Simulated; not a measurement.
Results of a calculation; reference values are marked as such.
Species: Yb II. Configuration: [Xe] 4f14 6s1. Level of theory: scalar-relativistic Kohn-Sham, LDA (Slater exchange, Perdew-Wang correlation), spin-polarised, spherical densities, finite nucleus; open shells are filled with parallel spins first (spin-orbit coupling, left out, can overturn this in heavy ions); Fermi nuclear charge, rms radius 5.3108 fm (a radial shooting solver on a logarithmic mesh with Libxc functionals).

Radial electron density D(r) = 4 pi r^2 rho(r):

r (bohr),D(r) (e/bohr),spin D(r)
0.001806,14.83,0.000661
0.002467,23.11,0.00101
0.003344,34.45,0.00148
0.004532,49.15,0.00203
0.006192,66.59,0.00256
0.008391,82.76,0.00279
0.01137,93.17,0.00239
0.01554,93.64,0.00115
0.02106,86.69,-0.000284
0.02877,85.07,-0.000176
0.03899,101.1,0.00288
0.05284,123.4,0.00609
0.07218,121.3,0.00340
0.09783,99.55,-0.000553
0.1326,103.3,0.00639
0.1811,112.8,0.00527
0.2455,76.70,-0.0133
0.3354,54.96,-0.00492
0.4545,65.39,-0.0168
0.616,47.95,-0.0213
0.8415,23.58,0.0541
1.14,14.03,0.0330
1.558,7.349,0.00494
2.112,2.551,0.201
2.862,0.7972,0.386
3.91,0.3258,0.286
5.299,0.09145,0.0886
7.181,0.009779,0.00965
9.81,0.0002603,0.000258

D(r) has 4 maxima, at r = 0.0135, 0.0605, 0.169, 0.458 bohr, and minima at 0.0257, 0.110, 0.322 bohr, inside which lie 1.91, 11.13, 29.68 electrons.

Run time: the run behind this took 0.33 s on one thread (processor not recorded).
